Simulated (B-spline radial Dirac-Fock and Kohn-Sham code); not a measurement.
Relative intensities of the L3 lines, Np to Sg

The computed values come from a radial B-spline solver: independent-particle radiative and Coulomb Auger rates from relativistic LDA hole-state orbitals, with Dirac-Fock energies. Each entry is the share of the radiative L3 rate in per cent; values in brackets are the Scofield rates tabulated in xraylib.

```
  Z  element           Lℓ          Lα2          Lα1          Lβ6          Lβ2  radiative width (eV)
 93       Np  4.60 (4.71)  7.65 (7.63)  67.2 (67.0)  1.18 (1.21)  14.1 (14.2)                  3.76
 94       Pu  4.67 (4.78)  7.64 (7.61)  67.1 (66.9)  1.20 (1.23)  14.1 (14.2)                  3.96
 95       Am  4.74 (4.84)  7.62 (7.60)  66.9 (66.7)  1.22 (1.24)  14.2 (14.3)                  4.16
 96       Cm  4.80 (4.91)  7.59 (7.58)  66.6 (66.4)  1.24 (1.26)  14.2 (14.3)                  4.37
 97       Bk  4.88 (4.98)  7.57 (7.54)  66.5 (66.2)  1.26 (1.28)  14.3 (14.4)                  4.58
 98       Cf  4.95 (5.05)  7.55 (7.52)  66.3 (66.1)  1.28 (1.30)  14.3 (14.4)                  4.81
 99       Es  5.02 (5.12)  7.53 (7.51)  66.1 (65.9)  1.30 (1.32)  14.4 (14.5)                  5.04
100       Fm  5.09 (5.20)  7.51 (7.49)  65.9 (65.7)  1.32 (1.34)  14.4 (14.5)                  5.28
101       Md  5.17 (5.27)  7.49 (7.47)  65.7 (65.5)  1.34 (1.36)  14.5 (14.6)                  5.53
102       No  5.24 (5.35)  7.47 (7.45)  65.5 (65.3)  1.36 (1.38)  14.5 (14.6)                  5.78
103       Lr  5.31 (5.42)  7.45 (7.43)  65.3 (65.1)  1.38 (1.40)  14.6 (14.7)                  6.05
104       Rf  5.39 (5.50)  7.43 (7.41)  65.1 (64.9)  1.40 (1.42)  14.6 (14.7)                  6.33
105       Db         5.46         7.41         64.9         1.42         14.6                  6.62
106       Sg         5.53         7.38         64.7         1.44         14.6                  6.92
```
